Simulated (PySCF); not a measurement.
Simulated C 1s region for `C=CC(C#N)C#N`, binding energy against the vacuum level.

Every computed line was given a Gaussian of 0.5 eV full width at half maximum and an area set by the number of equivalent atoms; the highest printed point is 100. The calculation used delta-SCF UKS SCAN, pcX-2 on the ionised atom, pcseg-1 elsewhere, spin-free X2C (PySCF 2.14.0).

binding energy (eV), intensity and a bar:
```
    290.8          0 
    290.9          1 
    291.0          4 #
    291.1         11 ###
    291.2         22 #######
    291.3         37 ###########
    291.4         50 ###############
    291.5         56 #################
    291.6         56 #################
    291.7         54 ################
    291.8         55 #################
    291.9         56 #################
    292.0         51 ###############
    292.1         40 ############
    292.2         25 ########
    292.3         14 ####
    292.4         10 ###
    292.5         14 ####
    292.6         30 #########
    292.7         55 #################
    292.8         83 #########################
    292.9        100 ##############################
    293.0         97 #############################
    293.1         75 ######################
    293.2         46 ##############
    293.3         23 #######
    293.4          9 ###
    293.5          4 #
    293.6          3 #
    293.7          7 ##
    293.8         16 #####
    293.9         29 #########
    294.0         43 #############
    294.1         50 ###############
    294.2         47 ##############
    294.3         36 ###########
    294.4         22 ######
    294.5         11 ###
    294.6          4 #
    294.7          1 
    294.8          0
```

Q: Count the maxima, the lines and the sites behind this envelope.

A: The curve has 4 maxima (at 291.5, 291.9, 292.9 and 294.1 eV). Under it lie 4 lines from 4 inequivalent carbon sites.

Q: Decompose the envelope and assign each component. Numbering: `[CH2:1]=[CH:2][CH:3]([C:4]#[N:5])[C:6]#[N:7]`.

A: 
```tsv
position (eV)	relative area	line	atoms	environment
291.47	1	C 1s	C1	terminal =CH2 carbon
291.95	1	C 1s	C2	alkene CH carbon
292.93	2	C 1s	C4/C6	nitrile carbon
294.12	1	C 1s	C3	sp3 carbon next to a nitrile
```

The listed C 1s values span 2.65 eV, from C1 (bonded to C (double bond) and 2 H) to C3 (bonded to 3 C and H).

No satellites, vibrations or lifetime broadening are included. Atoms equivalent by their bonding share one computed value, that of the first of them. Geometry: GFN2-xTB, one conformer, isolated molecule.

Hardware: Arm Neoverse V1, one thread (shared host). Cost: 45 s wall.

Shape of the structure used: `[CH2:1]=[CH:2][CH:3]([C:4]#[N:5])[C:6]#[N:7]`: C1–C2–C3–C4 -120°.
